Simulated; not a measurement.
Species: Ba22+. Configuration: [Ar] 3d10 4s2 4p4 (the NIST ground configuration).

All-electron calculation, Dirac Kohn-Sham, LDA (Slater exchange, Perdew-Wang correlation), spin-unpolarised, spherical densities, point nucleus; open shells are shared between the two j in proportion to 2j + 1. Program: a radial shooting solver on a logarithmic mesh with Libxc functionals.

Energy parts (eV):
total: -215493.20
kinetic: 230389.35
electron-nucleus: -502275.42
Hartree: 60992.41
exchange-correlation: -4599.54

Orbitals (lengths in bohr, moments of r in powers of bohr; r(max) is where P^2 peaks; r(90%) holds 90 % of the orbital's charge):
orbital     occ.  eigenvalue (eV)  r(90%)      <r^4>      <r>   r(max)
1s1/2          2        -37836.77  0.0461  2.080e-06  0.02560  0.01644
2s1/2          2        -6516.243   0.169  0.0003447   0.1093  0.09306
2p1/2          2        -6180.106   0.151  0.0002177  0.09186  0.07104
2p3/2          4        -5798.084   0.159  0.0002669  0.09783  0.07611
3s1/2          2        -1845.598   0.424    0.01377   0.2891   0.2653
3p1/2          2        -1705.062   0.418    0.01279   0.2784   0.2515
3p3/2          4        -1629.355   0.434    0.01486   0.2899   0.2625
3d3/2          4        -1384.521   0.406    0.01121   0.2595   0.2106
3d5/2          6        -1368.128   0.410    0.01174   0.2631   0.2137
4s1/2          2        -776.5051   0.870     0.2496   0.6137   0.5937
4p1/2    1.33333        -721.5299   0.887     0.2672   0.6199   0.5972
4p3/2    2.66667        -700.7183   0.911     0.2981   0.6378   0.6162

The highest occupied level is 4p3/2 at -700.72 eV. For comparison, the ionisation energy in NIST's Atomic Spectra Database is 717 eV (theoretical). In exact Kohn-Sham theory the highest level is minus the ionisation energy, but local and semilocal functionals leave it too shallow, through self-interaction and a potential that decays too fast; potentials with the right tail come closer. Summed over all electrons, <r^2> = 4.313 bohr^2, which gives a Langevin (diamagnetic) susceptibility term of -3.42 x 10^-6 cm^3/mol.

Beside tabulated values, note that spin-unpolarised runs miss the spin-polarisation part of the exchange energy of open shells.

Timing: the calculation behind this needed 0.11 s on one thread (processor not recorded).
